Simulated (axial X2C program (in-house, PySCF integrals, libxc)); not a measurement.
# Spin–orbit effects down a group: molecules with Na, PBE0

All values come from calculations with an in-house relativistic program for diatomic molecules, spin-free (one-electron X2C) or two-component (2c: spin–orbit coupling with atomic mean-field Coulomb and Gaunt terms, which also bring small scalar terms), in Dyall basis sets with cores contracted in-house; open shells are unrestricted.

Basis sets: At dyall-cv3z, Cl dyall-av3z, F dyall-av3z, I dyall-cv3z, Na dyall-cv3z.

```json
{"molecule": "NaF", "spin-free state": "M_S = 0, Λ = 0", "Re (Å)": "1.929", "ωe (cm⁻¹)": "531.6", "De (eV)": "4.64", "2c state": "Ω = 0", "Re 2c (Å)": "1.930", "ωe 2c (cm⁻¹)": "531.5", "De 2c (eV)": "4.64"}
{"molecule": "NaCl", "spin-free state": "M_S = 0, Λ = 0", "Re (Å)": "2.364", "ωe (cm⁻¹)": "362.1", "De (eV)": "4.05", "2c state": "Ω = 0", "Re 2c (Å)": "2.364", "ωe 2c (cm⁻¹)": "362.0", "De 2c (eV)": "4.04"}
{"molecule": "NaI", "spin-free state": "M_S = 0, Λ = 0", "Re (Å)": "2.713", "ωe (cm⁻¹)": "258.6", "De (eV)": "3.24", "2c state": "Ω = 0", "Re 2c (Å)": "2.716", "ωe 2c (cm⁻¹)": "257.2", "De 2c (eV)": "2.97"}
{"molecule": "NaAt", "spin-free state": "M_S = 0, Λ = 0", "Re (Å)": "2.791", "ωe (cm⁻¹)": "239.6", "De (eV)": "2.97", "2c state": "Ω = 0", "Re 2c (Å)": "2.813", "ωe 2c (cm⁻¹)": "228.9", "De 2c (eV)": "2.24"}
```

Question: Work out the shifts from the spin-free to the two-component result.

Answer: 

```
molecule  2c state  ΔRe (Å)  Δωe (cm⁻¹)  ΔDe (eV)
     NaF     Ω = 0    0.001        -0.1      0.00
    NaCl     Ω = 0    0.000        -0.1     -0.01
     NaI     Ω = 0    0.003        -1.4     -0.27
    NaAt     Ω = 0    0.022       -10.7     -0.73
```

Shifts of one unit in the last digit are rounding.

Each entry is the lowest single determinant of a limited PBE0 search at one distance. De goes to single-determinant-based atoms at the same level (for ions the charge split of lowest energy) and is withheld (n/a) where an atom does not fit its ground term or J level. Main or longest-lived isotopes. Some light 2c atoms are not at their ground J level, so De misses part of their lowering (0.04 eV or less). The functionals have no current term, which raises determinants with orbital currents.

Cost: 8 timed runs behind this (inputs of 2 atoms) took 1.2 to 8 s of wall time each (median 2.1 s), on one thread of various Arm Neoverse and Intel Xeon processors. The hosts were shared with other jobs, which can slow a run.
